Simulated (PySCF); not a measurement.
CH10O2Si3, SMILES C([Si]([SiH3])(O)[SiH3])O. Atoms are numbered in the order given.

```xyz
16

O     -1.5067     2.2153    -0.0707
C     -0.7406     1.4404    -0.9626
Si     0.1824     0.1157     0.0322
O      0.8637     1.0957     1.2313
Si     1.8170    -1.0360    -1.2068
Si    -1.3396    -1.3814     1.0167
H     -0.9183     2.4694     0.6524
H     -0.0184     2.0513    -1.5437
H     -1.4224     0.9825    -1.6976
H      1.1930     0.6589     2.0220
H      1.1528    -1.8861    -2.2452
H      2.7532    -0.0881    -1.8882
H      2.6155    -1.9310    -0.3106
H     -0.6240    -2.2824     1.9771
H     -2.4013    -0.6452     1.7681
H     -1.9788    -2.2349    -0.0337
```

The structure is a stationary point at PBE0-D3(BJ)/def2-SVP. The structure was generated by enumeration, and PubChem lists no compound with its InChIKey, so it may never have been made. One conformer was computed; it need not be the lowest.

All values below come from PBE/def2-TZVP run with PySCF.

ESP charges are fitted to the potential on shells at 1.4 to 2.0 van der Waals radii. Atomic charges (e):

```csv
atom,IAO,meta-Löwdin,ESP fit,Mulliken
O1,-0.53,-0.50,-0.55,-0.40
C2,-0.32,-0.22,0.11,-0.11
Si3,0.71,0.64,0.35,0.31
O4,-0.77,___,-0.63,-0.51
Si5,0.20,0.12,-0.11,-0.05
Si6,0.20,0.12,-0.01,-0.04
H7,0.36,___,0.39,0.31
H8,0.13,0.11,0.03,0.11
H9,0.16,0.13,0.07,0.12
H10,0.37,___,0.42,0.31
H11,-0.08,___,-0.01,-0.01
H12,-0.08,___,0.01,-0.01
H13,-0.08,___,0.01,-0.01
H14,-0.09,___,-0.03,-0.02
H15,-0.07,___,-0.02,0.00
H16,-0.08,___,-0.01,-0.01
```

Question: What belongs in the gaps? (An estimate is asked for; the answer gives what the named calculation found.)

Answer: 
- O4, meta-Löwdin: -0.73
- H7, meta-Löwdin: 0.34
- H10, meta-Löwdin: 0.35
- H11, meta-Löwdin: -0.06
- H12, meta-Löwdin: -0.06
- H13, meta-Löwdin: -0.06
- H14, meta-Löwdin: -0.06
- H15, meta-Löwdin: -0.05
- H16, meta-Löwdin: -0.06

Question: Give the Mayer and Wiberg (Löwdin basis) orders of the bonds. (Estimate from the structure and the level; the computed values follow.)

Answer: 
```csv
bond,Mayer,Wiberg
O1–C2,1.03,1.62
C2–Si3,0.98,1.11
Si3–O4,1.16,1.59
Si3–Si5,0.89,1.09
Si3–Si6,0.92,1.08
O1–H7,0.88,1.00
C2–H8,0.92,0.87
C2–H9,0.93,0.88
O4–H10,0.88,1.03
Si5–H11,0.93,0.95
Si5–H12,0.94,0.96
Si5–H13,0.93,0.96
Si6–H14,0.93,0.96
Si6–H15,0.94,0.95
Si6–H16,0.93,0.95
```
